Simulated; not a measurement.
`CN(C)c1cc(F)c(-c2cc(F)c(-c3cc(F)c(-c4cc(F)c(C#N)s4)s3)s2)s1`, relaxed as a singlet with RKS PBE-D4/def2-SVP, starting from the GFN2-xTB geometry. Force threshold 0.03 eV/Å.

Single mean-field runs in def2-SVP are fitted with def2-universal-jkfit.

Start:

```xyz
39

C     0.602   -3.892   -6.372
N    -0.222   -2.776   -5.966
C    -1.481   -2.606   -6.647
C    -0.062   -2.278   -4.717
C     0.959   -2.532   -3.828
C     0.825   -1.790   -2.650
F     1.711   -1.884   -1.649
C    -0.272   -0.962   -2.578
C    -0.681   -0.105   -1.527
C    -1.775    0.734   -1.500
C    -1.880    1.423   -0.293
F    -2.876    2.289   -0.050
C    -0.892    1.145    0.633
C    -0.718    1.662    1.944
C    -1.479    2.602    2.606
C    -1.002    2.850    3.894
F    -1.593    3.729    4.715
C     0.117    2.125    4.260
C     0.847    2.148    5.482
C     0.646    2.960    6.578
C     1.571    2.707    7.594
F     1.574    3.380    8.747
C     2.484    1.712    7.309
C     3.527    1.245    8.108
N     4.390    0.862    8.761
S     2.185    1.063    5.725
S     0.590    1.095    2.940
S     0.214   -0.022   -0.036
S    -1.190   -1.119   -4.061
H     1.653   -3.648   -6.224
H     0.438   -4.082   -7.429
H     0.365   -4.800   -5.808
H    -2.229   -3.332   -6.311
H    -1.862   -1.602   -6.460
H    -1.329   -2.728   -7.718
H     1.773   -3.211   -3.991
H    -2.466    0.843   -2.316
H    -2.339    3.090    2.188
H    -0.123    3.705    6.648
```

| step | energy (eV) | largest force component (eV/Å) | SCF passes |
| --- | --- | --- | --- |
| 1 | -76959.6180 | 3.011 | 38 |
| 2 | -76959.8838 | 0.281 | 22 |
| 3 | -76959.9095 | 0.083 | 23 |
| 4 | -76959.9121 | 0.058 | 21 |
| 5 | -76959.9139 | 0.062 | 22 |
| 6 | -76959.9151 | 0.063 | 21 |
| 7 | -76959.9158 | 0.035 | 22 |
| 8 | -76959.9162 | 0.017 | 21 |

Force components are those of the run's own axes.

End:

Cartesian coordinates in Å:
```
C 0.5990 -3.8912 -6.5009
N -0.2736 -2.8298 -6.0354
C -1.5280 -2.5753 -6.7169
C -0.0761 -2.3403 -4.7736
C 0.9599 -2.6308 -3.8815
C 0.8274 -1.8831 -2.6891
F 1.7079 -1.9858 -1.6823
C -0.2741 -1.0341 -2.6036
C -0.6835 -0.1669 -1.5413
C -1.7828 0.6959 -1.5022
C -1.8688 1.3903 -0.2788
F -2.8485 2.2718 -0.0257
C -0.8653 1.1017 0.6512
C -0.6891 1.6405 1.9675
C -1.4602 2.6027 2.6279
C -0.9682 2.8708 3.9206
F -1.5528 3.7614 4.7354
C 0.1671 2.1476 4.3037
C 0.8812 2.1985 5.5480
C 0.6282 3.0137 6.6569
C 1.5445 2.7770 7.7025
F 1.5051 3.4332 8.8608
C 2.5075 1.7981 7.4364
C 3.5423 1.3519 8.2802
N 4.4079 0.9756 8.9846
S 2.2598 1.1521 5.8245
S 0.6336 1.0911 2.9837
S 0.2263 -0.0897 -0.0376
S -1.2088 -1.1738 -4.0931
H 1.6624 -3.5978 -6.3809
H 0.4144 -4.0690 -7.5764
H 0.4418 -4.8486 -5.9508
H -2.3792 -3.1633 -6.2979
H -1.7881 -1.4971 -6.6455
H -1.4226 -2.8231 -7.7897
H 1.7746 -3.3403 -4.0587
H -2.4996 0.8278 -2.3226
H -2.3390 3.0904 2.1931
H -0.1826 3.7479 6.7075
```

By distances, no bond broke or formed. The bond that changes most is C24–N25, from 1.15 to 1.18 Å (atoms count from 1).

No frequencies were taken in this run, so the end may be a saddle point.

Run time 37 s (2 threads of AMD EPYC 7R13 on a shared host and a share (18 GiB) of an NVIDIA H100 80GB HBM3).
